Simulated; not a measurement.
Geometry optimisation, RKS B3LYP-D4/def2-SVP.

input.yaml

```yaml
crystal:
  periodic: [false, false, false]
  atoms:
    - { symbol: C, position_ang: [-1.0441, -0.1763, 0.0911] }
    - { symbol: C, position_ang: [0.1304, -0.9627, -0.2702] }
    - { symbol: Se, position_ang: [-0.40722, -2.7773, -0.58262] }
    - { symbol: Zn, position_ang: [1.4294, 2.136, 0.5873] }
    - { symbol: F, position_ang: [1.8588, 2.1452, -0.4912] }
    - { symbol: H, position_ang: [-1.8226, -0.1594, -0.7576] }
    - { symbol: H, position_ang: [-0.7759, 0.9296, 0.2512] }
    - { symbol: H, position_ang: [-1.535, -0.5131, 0.9907] }
    - { symbol: H, position_ang: [0.84795, -0.96652, 0.5446] }
    - { symbol: H, position_ang: [0.56527, -0.56878, -1.2021] }
basis:
  gaussian: { orbitals: def2-SVP }
hamiltonian:
  xc: b3lyp
  dispersion: d4
relax:
  f_tol: 0.015
  max_steps: 40
```

Run as:

```bash
$ dft run input.yaml --threads 2 --pin off --max-ram 3072MiB --backend cpu --events-out ev --progress --plain --runs-dir out
```

Where does it end, and by what steps?

The run ended unconverged. After 39 steps the energy has fallen by 17.949 eV; H9 moved furthest, 2.47 Å. The start is strongly strained (largest force component 88 eV/Å), so its close contacts needn't be bonds. Parted: C2–H9. Joined: Zn4–H9.

| step | energy less start (eV) | largest force component (eV/Å) | accepted |
| --- | --- | --- | --- |
| 0 | 0.0000 | 87.776 | yes |
| 2 | -16.1828 | 2.546 | yes |
| 4 | -16.4585 | 0.283 | yes |
| 6 | -16.5178 | 0.870 | yes |
| 8 | -16.7091 | 1.070 | yes |
| 10 | -16.8238 | 0.724 | yes |
| 12 | -16.9026 | 1.879 | no |
| 14 | -17.0293 | 0.610 | yes |
| 16 | -17.2369 | 2.124 | yes |
| 18 | -17.2657 | 2.955 | no |
| 20 | -17.6189 | 0.730 | yes |
| 22 | -17.6979 | 0.298 | yes |
| 24 | -17.7124 | 0.172 | yes |
| 26 | -17.7249 | 0.055 | yes |
| 28 | -17.7269 | 0.117 | yes |
| 30 | -17.7290 | 0.196 | yes |
| 32 | -17.7376 | 0.383 | yes |
| 34 | -17.7724 | 0.306 | yes |
| 36 | -17.8375 | 0.256 | yes |
| 38 | -17.9213 | 0.223 | yes |
| 39 | -17.9486 | 0.718 | yes |

```xyz
10
Properties=species:S:1:pos:R:3
C -1.293 0.030 0.006
C -0.666 -1.193 -0.565
Se 0.077 -2.522 0.350
Zn 2.067 0.886 0.214
F 0.873 2.166 0.508
H -2.283 0.189 -0.460
H -0.701 0.940 -0.212
H -1.403 -0.039 1.097
H 3.096 -0.181 -0.117
H -0.521 -1.189 -1.661
```

Time of the run: 3.5 min on 2 threads of Arm Neoverse V2, on a shared host, peak memory 0.37 GiB.
